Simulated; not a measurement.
[FeCp(CO)2(N2)]+ (C7H5FeN2O2⁺). Charge 1, multiplicity 1. Geometry PBE-D4/def2-SVP, basis def2-TZVP.

Cartesian coordinates in Å:
```
Fe 0.0786 -0.4726 0.3087
C 0.0492 0.3130 -1.6580
C 1.0417 1.0082 -0.8884
C 0.4116 1.6224 0.2348
C -0.9982 1.3135 0.1649
C -1.2173 0.5188 -1.0071
H 0.2207 -0.2507 -2.5837
H 2.1190 1.0278 -1.1040
H 0.9069 2.2271 1.0054
H -1.7721 1.6465 0.8692
H -2.1889 0.1348 -1.3466
C -0.9333 -1.9343 0.0726
O -1.6069 -2.8509 -0.0919
C -0.1369 -0.4781 2.0915
O -0.2980 -0.4524 3.2292
N 1.6734 -1.4124 0.3486
N 2.6506 -1.9606 0.3549
```

```
run  HOMO (eV)  LUMO (eV)
  A     -14.90      -4.02
  B     -11.04      -7.98
  C     -11.25      -7.76
  D     -11.79      -7.14
  E     -12.40      -6.35
```

LC-ωPBE has ω = 0.4 bohr⁻¹. Single mean-field runs in def2-TZVP are fitted with def2-universal-jkfit.

Question: The runs used LC-ωPBE, PBE, PBE0, r2SCAN, r2SCANh. Estimate which is which.

Answer: A LC-ωPBE (range-separated); B PBE (0 % exact exchange); C r2SCAN (0 % exact exchange); D r2SCANh (10 % exact exchange); E PBE0 (25 % exact exchange). Exact exchange lowers occupied and raises empty levels; among semilocal functionals meta-GGAs tend to open the gap a little, and such runs are hard to tell apart. The gap grows from 3.06 eV (PBE) to 10.88 eV (LC-ωPBE).

Time and hardware: 5 timed runs behind this (inputs of 17 atoms) took 2.4 to 2.8 s of wall time each (median 2.5 s), on one NVIDIA H100 GPU, with 2 threads of AMD EPYC 7R13. For example: LC-wPBE/def2-TZVP single point, 2.4 s; PBE-D4/def2-TZVP single point, 2.6 s. The times give a sense of scale, and aren't a controlled comparison. The hosts and some GPUs were shared with other jobs. The program was a development build.
